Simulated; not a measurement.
Neutral neon, configuration [He] 2s1.75 2p6 3d0.25 (fractional occupations, a model configuration).

Method: scalar-relativistic Kohn-Sham, LDA (Slater exchange, Perdew-Wang correlation), spin-polarised, spherical densities, finite nucleus; open shells are filled with parallel spins first; Fermi nuclear charge, rms radius 3.0055 fm; computed with a radial shooting solver on a logarithmic mesh with Libxc functionals.

Energy parts (Ry):
part                      energy
total                 -256.05217
kinetic                255.61373
electron-nucleus      -616.86162
Hartree                128.35409
exchange-correlation   -23.15837

Orbitals (lengths in bohr, moments of r in powers of bohr; r(90%) holds 90 % of the orbital's charge):
orbital  occ.  eigenvalue (Ry)  r(90%)
1s up       1        -61.06405   0.284
1s down     1        -61.04088   0.284
2s up       1         -2.98485    1.44
2s down  0.75         -2.94845    1.44
2p up       3         -1.31416    1.67
2p down     3         -1.28187    1.68
3s up       0         -0.08315    10.1
3s down     0         -0.08219    10.0
3p up       0         -0.03406    27.1
3p down     0         -0.03164    27.3
3d up    0.25         -0.02109    32.7
3d down     0         -0.01881    33.4
4f up       0         -0.00968    38.4
4f down     0         -0.00783    39.5

The highest occupied level is 3d up at -0.287 eV. The configuration is held as typed, so some empty levels lie below it. The density falls to 0.001 e/bohr^3 at r = 2.89 bohr. Spin moment in Bohr magnetons: 0.5.

Time and hardware: the calculation behind this took 0.1 s of wall time on one thread (processor not recorded).
